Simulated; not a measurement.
Trend from Hf+ to Rn+: ionisation energy by Delta-SCF between NIST ground configurations, and size. Method: scalar-relativistic Kohn-Sham, SCAN, spin-polarised, spherical densities, finite nucleus; open shells are filled with parallel spins first (spin-orbit coupling, left out, can overturn this in heavy ions); meta-GGA in the generalised Kohn-Sham scheme; Fermi nuclear charge, rms radius of each element as measured or else 0.836 A^(1/3) + 0.57 fm; computed with a radial shooting solver on a logarithmic mesh with Libxc functionals.

| species | configuration | configuration of the ion | IE (eV) | NIST (eV) | kind | -e(HOMO) (eV) | r at 0.001 e/bohr^3 (bohr) |
|---|---|---|---|---|---|---|---|
| Hf+ | [Xe] 4f14 5d1 6s2 | [Xe] 4f14 5d2 | 15.192 | 14.61 | theory | 11.104 (5d) | 4.56 |
| Ta+ | [Xe] 4f14 5d3 6s1 | [Xe] 4f14 5d3 | 16.229 | 16.2 | semi-emp. | 11.455 (5d) | 4.32 |
| W+ | [Xe] 4f14 5d4 6s1 | [Xe] 4f14 5d4 | 16.935 | 16.4 | semi-emp. | 12.859 (5d) | 4.26 |
| Re+ | [Xe] 4f14 5d5 6s1 | [Xe] 4f14 5d5 | 17.435 | 16.6 | semi-emp. | 13.790 (6s) | 4.19 |
| Os+ | [Xe] 4f14 5d6 6s1 | [Xe] 4f14 5d6 | 17.913 | 17 | semi-emp. | 11.986 (5d) | 4.13 |
| Ir+ | [Xe] 4f14 5d7 6s1 | [Xe] 4f14 5d7 | 18.316 | 17.0 | semi-emp. | 13.841 (5d) | 4.07 |
| Pt+ | [Xe] 4f14 5d9 | [Xe] 4f14 5d8 | 19.415 | 18.6 | exp. | 13.998 (5d) | 3.83 |
| Au+ | [Xe] 4f14 5d10 | [Xe] 4f14 5d9 | 21.166 | 20.20 | exp. | 15.481 (5d) | 3.75 |
| Hg+ | [Xe] 4f14 5d10 6s1 | [Xe] 4f14 5d10 | 19.340 | 18.757 | exp. | 15.535 (6s) | 3.88 |
| Tl+ | [Hg] | [Xe] 4f14 5d10 6s1 | 20.624 | 20.428 | exp. | 16.814 (6s) | 3.93 |
| Pb+ | [Hg] 6p1 | [Hg] | 13.764 | 15.032 | exp. | 10.363 (6p) | 4.21 |
| Bi+ | [Hg] 6p2 | [Hg] 6p1 | 15.986 | 16.703 | exp. | 12.395 (6p) | 4.31 |
| Po+ | [Hg] 6p3 | [Hg] 6p2 | 18.223 | 19 | semi-emp. | 14.270 (6p) | 4.31 |
| At+ | [Hg] 6p4 | [Hg] 6p3 | 17.576 | 17.88 | semi-emp. | 13.753 (6p) | 4.30 |
| Rn+ | [Hg] 6p5 | [Hg] 6p4 | 19.841 | 19.0 | theory | 15.775 (6p) | 4.25 |

Reference values: NIST Atomic Spectra Database (exp. = measured, semi-emp. = semi-empirical, theory = theoretical value adopted there). Open shells are spherical and high-spin; term and fine-structure splittings are not resolved. Spin-orbit splitting is averaged out at the scalar-relativistic level.

Timing: 30 timed runs behind this took 0.3 to 0.89 s of wall time each (median 0.34 s), on one thread (processor not recorded).
